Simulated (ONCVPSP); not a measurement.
## Logarithmic derivatives: thorium, ONCV

thorium, optimised norm-conserving Vanderbilt (ONCV), made with ONCVPSP 4.0.1 (PBE, scalar-relativistic). Core [Xe] 4f14 5d10, reference 6s2 6p6 6d2 7s2. Waves: 6s+7s: rc 2.45 bohr, ncon 4, nbas 7, qcut 6.1 1/bohr, 3 projectors, debl 2.2 Ha; 6p: rc 3.20 bohr, ncon 3, nbas 7, qcut 5.3 1/bohr, 1 projector; 6d: rc 3.35 bohr, ncon 4, nbas 8, qcut 3.8 1/bohr, 3 projectors, debl 3.5 Ha; f scattering state at 0.2 Ha: rc 3.55 bohr, ncon 3, nbas 7, qcut 2.9 1/bohr, 2 projectors, debl 1.6 Ha. Local part: polynomial inside 2.35 bohr (lpopt 2, dvloc0 5.5 Ha). Core correction: Teter function, fcfact 4.5, rcfact 1.65.

In the f channel the program set the typed energies aside and used -0.140, 1.460 Ha.

The phase is arctan(r·R′/R) of the radial function R(r), unwrapped; energies in Ha, scanned from -3 to 5 Ha. A pole is an energy at which the radial function vanishes at the test radius. The pseudo phase is shifted by a multiple of π to meet the all-electron one at the reference energy, and phase errors are pseudo minus all-electron; the curves can meet again beyond the range given. Levels narrower than the energy grid can be missing from the lists of poles.

For each channel, where are the poles, and over which energies does the pseudopotential scatter like the atom?

```tsv
channel	radius (bohr)	reference energy (Ha)	poles, all-electron	poles, pseudo	unbroken range about the reference energy with phases within 0.05 rad	phase error 1 Ha above the reference energy (rad)
s	2.49	-0.16	-1.49, 3.05	-1.49, 3.05	the whole range	+0.000
p	3.25	-0.86	-0.78, 1.69	-0.78, 1.89	below 0.0	+0.104
d	3.39	-0.11	0.21, 2.52	0.21, 2.52	below 1.0	-0.027
f	3.60	-0.14	-0.11, 1.29, 3.55	-0.11, 1.31	-0.2 to 0.0	+0.088
```

Phases in the s channel:

```tsv
E (Ha)	all-electron	pseudo
-2.98	1.293	1.293
-2.76	1.258	1.258
-2.54	1.204	1.204
-2.32	1.102	1.102
-2.10	0.816	0.816
-1.88	-0.530	-0.530
-1.66	-1.398	-1.398
-1.44	-1.599	-1.599
-1.22	-1.695	-1.695
-1.00	-1.763	-1.763
-0.78	-1.828	-1.828
-0.56	-1.901	-1.901
-0.34	-1.998	-1.998
-0.12	-2.147	-2.147
0.10	-2.409	-2.409
0.32	-2.900	-2.900
0.54	-3.559	-3.559
0.76	-4.016	-4.016
0.98	-4.257	-4.257
1.20	-4.392	-4.392
1.42	-4.478	-4.478
1.64	-4.536	-4.536
1.86	-4.580	-4.580
2.08	-4.614	-4.614
2.30	-4.641	-4.641
2.52	-4.665	-4.665
2.74	-4.686	-4.686
2.96	-4.705	-4.705
3.18	-4.723	-4.723
3.40	-4.740	-4.740
3.62	-4.758	-4.758
3.84	-4.776	-4.776
4.06	-4.796	-4.796
4.28	-4.819	-4.819
4.50	-4.846	-4.846
4.72	-4.881	-4.880
4.94	-4.927	-4.926
```

Cost: the ONCVPSP run behind this took 7.1 s (wall time) on one thread (processor not recorded).
